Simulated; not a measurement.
Reactions of CH₆ClNSSi, SMILES `C[Si](N)(S)Cl`.

Isolated molecules relaxed with PBE0-D4/def2-TZVP; ΔE leaves out vibrations. CCSD(T)/CBS is the MP2 limit (def2-TZVPP, def2-QZVPP) plus CCSD(T) − MP2 in def2-TZVPP, frozen cores. This one scheme is used for every species. No spin–orbit coupling; open shells (•) take unrestricted orbitals. For Br, Ga outer-core shells are correlated without core-valence functions, which leaves a few kJ/mol of doubt a bond. Scalar relativity is left out up to krypton. One conformer a species, not always the lowest.

Problem. Order these by ΔE at CCSD(T)/CBS, lowest first. (An estimate is asked.)
A. `C[Si](N)(S)Cl` + `[Cl][GaH][Br]` → `C[SiH](S)Cl` + `[NH2][Ga]([Cl])[Br]`
B. `C[Si](N)(S)Cl` → `N[Si]Cl` + CH₃SH
C. `C[Si](N)(S)Cl` + H₂ → `C[SiH](N)Cl` + H₂S
D. `C[Si](N)(S)Cl` + H–F → `C[Si](N)(F)Cl` + H₂S
E. `C[Si](N)(S)Cl` → `C[Si]Cl` + `NS`
F. `C[Si](N)(S)Cl` + `N=C=C=O` → `CN=C=C=O` + `N[SiH](S)Cl`
G. `C[Si](N)(S)Cl` → CH₃NH₂ + `S[Si]Cl`
H. `C[Si](N)(S)Cl` → `[SH]`• + `C[Si](N)Cl`•

Solution. D (-20.2 kcal/mol), A (+5.8 kcal/mol), C (+11.5 kcal/mol), F (+16.0 kcal/mol), B (+61.8 kcal/mol), G (+71.1 kcal/mol), H (+97.3 kcal/mol), E (+102.8 kcal/mol).

Largest T1 diagnostic: 0.019, for `N=C=C=O`.

Wall-clock times of runs on species here: PBE0-D4/def2-TZVP vibrational analysis (19 runs), 0.15 s to 3.4 min each. They ran on 2 to 4 threads of various AMD EPYC, Arm Neoverse and Intel Xeon processors (where recorded), plus one NVIDIA H100 GPU for one of the runs. Some shared hosts and GPUs; development build.
